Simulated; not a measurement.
All-electron atom: Fr2+ in [Hg] 6p5 (the NIST ground configuration). Calculated with a radial shooting solver on a logarithmic mesh with Libxc functionals: scalar-relativistic Kohn-Sham, BLYP, spin-polarised, spherical densities, finite nucleus; open shells are filled with parallel spins first (spin-orbit coupling, left out, can overturn this in heavy ions); Fermi nuclear charge, rms radius 5.6951 fm.

Radial electron density D(r) = 4 pi r^2 rho(r):

r (bohr),D(r) (e/bohr),spin D(r)
0.0007754,11.60,-0.0000156
0.001051,17.71,-0.0000224
0.001413,26.29,-0.0000298
0.0019,38.13,-0.0000343
0.002554,53.68,-0.0000250
0.003461,73.14,0.0000287
0.004654,93.67,0.000194
0.006257,111.9,0.000626
0.008412,122.5,0.00163
0.0114,121.6,0.00381
0.01533,112.7,0.00765
0.02061,110.0,0.0131
0.02793,128.8,0.0179
0.03755,159.2,0.0161
0.05048,165.8,0.00505
0.06788,140.7,-0.00150
0.09199,136.7,0.0179
0.1237,159.4,0.0327
0.1663,131.6,0.00389
0.2236,93.95,0.0210
0.303,110.2,0.0636
0.4073,88.51,0.000327
0.5477,44.19,0.0864
0.7363,32.28,0.140
0.9979,21.75,-0.0180
1.342,10.65,0.270
1.804,6.104,0.656
2.445,2.917,0.467
3.287,0.7521,0.130
4.419,0.08272,0.0133
5.941,0.002872,0.000387

D(r) has 4 maxima, at r = 0.00956, 0.0459, 0.128, 0.320 bohr, and minima at 0.0189, 0.0809, 0.227 bohr, inside which lie 1.86, 10.89, 30.00 electrons.

Timing: the calculation behind this needed 0.39 s of wall time on one thread of Arm Neoverse N1. The host was shared, so the time is rough.
